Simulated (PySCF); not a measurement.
Choosing a molecule for a target property.

Each SMILES stands for a single optimised conformer of the isolated species, non-relativistic unless stated. Electronic properties by PySCF.

Dipoles, sizes and rotational constants follow the conformer. The torsions of the flexible species, by atom-mapped SMILES:
- `[CH2:1]=[C:2]1[C@@H:3]([O:4][CH:5]=[O:6])[C@@H:7]1[O:8][SiH2:9][F:10]`: C2–C3–O4–C5 164°, C3–O4–C5–O6 0°, C3–C7–O8–Si9 83°, C7–O8–Si9–F10 68°
- `[F:1][C:2]([F:3])([F:4])[CH:5]1[CH:6]=[CH:7][PH:8][CH:9]=[CH:10]1`: F1–C2–C5–C6 61°
- `[CH3:1][N:2]([CH3:3])[Si@H:4]1[CH2:5][C:6]([C:7]#[N:8])=[N:9]1`: C1–N2–Si4–C5 -121°
- `[CH2:1]=[CH:2][C@@H:3]([O:4][CH2:5][F:6])[SiH:7]([F:8])[F:9]`: C1–C2–C3–O4 148°, C2–C3–O4–C5 -148°, C3–O4–C5–F6 -69°, C2–C3–Si7–F8 -41°
- `[CH3:1][C:2]([CH3:3])([CH3:4])[PH:5][CH2:6][C:7]([F:8])([F:9])[F:10]`: C1–C2–P5–C6 54°, C2–P5–C6–C7 -171°, P5–C6–C7–F8 62°
- `[cH:1]1[cH:2][cH:3][c:4](-[c:5]2[cH:6][cH:7][s:8][cH:9]2)[cH:10][cH:11]1`: C3–C4–C5–C6 33°
- `[SiH3:1][c:2]1[cH:3][n:4][n:5][n:6]1[CH:7]1[CH2:8][CH2:9]1`: N5–N6–C7–C8 -15°

Problem. Wanted: HOMO–LUMO gap between 6 eV and 6.8 eV (PBE0/pcSseg-1) and dipole moment below 3 D (PBE0/pcSseg-1), at GFN2-xTB geometries. Which candidate meets both?
A. `C(F)(F)(C1C=CPC=C1)F`
B. `CC(C)(C)PCC(F)(F)F`
C. `O([C@H]1[C@@H](C1=C)O[SiH2]F)C=O`
D. `CN([Si@H]1CC(=N1)C#N)C`
E. `C1=CC=C(C2=CSC=C2)C=C1`
F. `C=C[C@@H](OCF)[SiH](F)F`

Solution. A. Computed values:
```
                         species  HOMO–LUMO gap  dipole moment
          CN([Si@H]1CC(=N1)C#N)C        4.97 eV         5.78 D
          C1=CC=C(C2=CSC=C2)C=C1        5.58 eV         0.47 D
            C(F)(F)(C1C=CPC=C1)F        6.60 eV         1.88 D
O([C@H]1[C@@H](C1=C)O[SiH2]F)C=O        7.06 eV         2.58 D
         C=C[C@@H](OCF)[SiH](F)F        7.34 eV         2.82 D
              CC(C)(C)PCC(F)(F)F        7.72 eV         3.47 D
```

Problem. Wanted: smallest rotational constant below 0.6 GHz (GFN2-xTB) and HOMO energy above -7.2 eV (PBE0/pcSseg-1), at GFN2-xTB geometries. Which candidate meets both?
A. `C(O[C@@H]1C([C@H]1O[SiH2]F)=C)=O`
B. `c1ccc(-c2ccsc2)cc1`
C. `FC(F)(F)C1C=CPC=C1`
D. `c1nnn(c1[SiH3])C1CC1`

Solution. B. Computed values:
```csv
species,smallest rotational constant,HOMO energy
c1ccc(-c2ccsc2)cc1,0.465 GHz,-6.48 eV
C(O[C@@H]1C([C@H]1O[SiH2]F)=C)=O,0.557 GHz,-8.02 eV
FC(F)(F)C1C=CPC=C1,0.620 GHz,-6.97 eV
c1nnn(c1[SiH3])C1CC1,0.815 GHz,-7.48 eV
```

Timing: 7 timed runs behind this (PBE0/pcSseg-1 NMR shielding; inputs of 16 to 22 atoms) took 26 s to 2.8 min of wall time each (median 41 s), on one thread of various Arm Neoverse and Intel Xeon processors (where recorded). Some hosts were shared with other jobs, which can slow a run.
